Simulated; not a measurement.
The zinc ion Zn23+, 7 electrons, occupied as [He] 2s1 2p3 3d1 (not the ground configuration).

Calculated with a radial shooting solver on a logarithmic mesh with Libxc functionals: Dirac Kohn-Sham, PW91, spin-unpolarised, spherical densities, finite nucleus; open shells fill j = l - 1/2 first; Fermi nuclear charge, rms radius 3.9283 fm.

Energy parts (hartree):
part                       energy
total                 -1299.26528
kinetic                1329.60731
electron-nucleus      -2741.01087
Hartree                 145.66503
exchange-correlation    -33.52676

Orbitals (lengths in bohr, moments of r in powers of bohr):
\begin{tabular}{lrrr}
orbital & occ. & eigenvalue (hartree) & <r^4> \\ \hline
1s1/2 & 2 & -401.2384 & 0.00002915 \\
2s1/2 & 1 & -85.03133 & 0.004720 \\
2p1/2 & 2 & -81.57741 & 0.003075 \\
2p3/2 & 1 & -80.53986 & 0.003236 \\
3d3/2 & 1 & -31.89497 & 0.06792 \\
3d5/2 & 0 & -31.82535 & 0.06865 \\
\end{tabular}

The highest occupied level is 3d3/2 at -867.91 eV. The electron density at the nucleus is 2.391e+04 e/bohr^3. The density falls to 0.001 e/bohr^3 at r = 1.08 bohr.

Cost: the calculation behind this took 0.07 s of wall time on one thread (processor not recorded).
